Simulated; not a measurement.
## adamantane-like cage (HGe)3(2,2,2-trifluoroethylGe)O6 (charge 0, multiplicity 1)

Level of theory: the program with PBE-D3(BJ)/def2-SVP // PBE0-D3(BJ)/def2-SVP.

* **HOMO**: -7.13 eV
* **dipole moment**: 1.50 D
* **LUMO**: -1.19 eV
* **HOMO–LUMO gap**: 5.94 eV
* **total energy**: -9134.6967 Ha

Bonded distances (Å): Ge1–O5 1.775, Ge1–O6 1.780, Ge1–O7 1.779, Ge1–C14 1.929, Ge2–O5 1.780, Ge2–O9 1.779, Ge2–O10 1.780, Ge2–H11 1.516, Ge3–O6 1.781, Ge3–O8 1.779, Ge3–O10 1.779, Ge3–H12 1.517, Ge4–O7 1.781, Ge4–O8 1.780, Ge4–O9 1.779, Ge4–H13 1.517, C14–C15 1.505, C14–H19 1.099, C14–H20 1.099, C15–F16 1.333, C15–F17 1.337, C15–F18 1.337. Angles (°): O5–Ge1–O6 105.9, O5–Ge1–O7 106.2, O5–Ge1–C14 115.4, O6–Ge1–O7 105.6, O6–Ge1–C14 110.8, O7–Ge1–C14 112.1, O5–Ge2–O9 105.6, O5–Ge2–O10 105.4, O5–Ge2–H11 113.1, O9–Ge2–O10 105.6, O9–Ge2–H11 113.2, O10–Ge2–H11 113.2, O6–Ge3–O8 105.6, O6–Ge3–O10 105.6, O6–Ge3–H12 113.0, O8–Ge3–O10 105.7, O8–Ge3–H12 113.1, O10–Ge3–H12 113.1, O7–Ge4–O8 105.4, O7–Ge4–O9 105.7, O7–Ge4–H13 113.1, O8–Ge4–O9 105.7, O8–Ge4–H13 113.1, O9–Ge4–H13 113.2, Ge1–O5–Ge2 116.5, Ge1–O6–Ge3 116.3, Ge1–O7–Ge4 116.4, Ge3–O8–Ge4 116.8, Ge2–O9–Ge4 116.9, Ge2–O10–Ge3 116.8, Ge1–C14–C15 114.8, Ge1–C14–H19 106.8, Ge1–C14–H20 108.3, C15–C14–H19 108.9, C15–C14–H20 109.3, H19–C14–H20 108.4, C14–C15–F16 111.7, C14–C15–F17 111.0, C14–C15–F18 111.4, F16–C15–F17 107.4, F16–C15–F18 107.8, F17–C15–F18 107.3.
Charge 0, spin multiplicity 1.
